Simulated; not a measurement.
**Ligand exchange: CuBr + C2HF3 → CuF + C2HBrF2**

Gas-phase species: CuBr (copper(i) bromide), singlet; C2HF3 (trifluoroethylene) `FC=C(F)F`, singlet; CuF (fluorocopper), singlet; C2HBrF2 `F/C=C(\F)Br`, singlet. The partners trade Br for F: Cu–Br and C–F bonds give way to Cu–F and C–Br.

Shapes, held fixed at every level: PBE0-D4/def2-TZVP. Programs: an electronic-structure code. Electronic energies: no zero-point or thermal term.

**Question.** Estimate ΔE of this reaction.

**Answer.** wB97M-V/def2-TZVPP gives ΔE = +120.9 kJ/mol; the levels span +105.9 to +160.4. The median of the levels is +117.7. No measured value is set beside it here. Relativity is left out for Br, Cu. Core time is wall time times threads, on shared x86 and Arm servers, and rough.

```csv
level,kind,ΔE (kJ/mol),core time (sum over the molecules)
HF/def2-TZVPP,Hartree–Fock,+160.4,–
PBE-D4/def2-TZVPP,GGA,+105.9,16 s
r2SCAN-D4/def2-TZVPP,meta-GGA,+116.7,33 s
B3LYP-D4/def2-TZVPP,global hybrid,+114.6,25 s
PBE0-D4/def2-TZVPP,global hybrid,+125.7,20 s
wB97X-V/def2-TZVPP,range-separated hybrid,+117.7,46 s
wB97M-V/def2-TZVPP,range-separated hybrid,+120.9,65 s
```

Run times: 31 timed runs behind this (inputs of 2 to 6 atoms) took 0.45 s to 4.1 min of wall time each (median 3.1 s), on 2 to 4 threads of AMD EPYC 7R13 or AMD EPYC 7R43 (where recorded). Some hosts were shared, so the times are rough. The program was a development build.
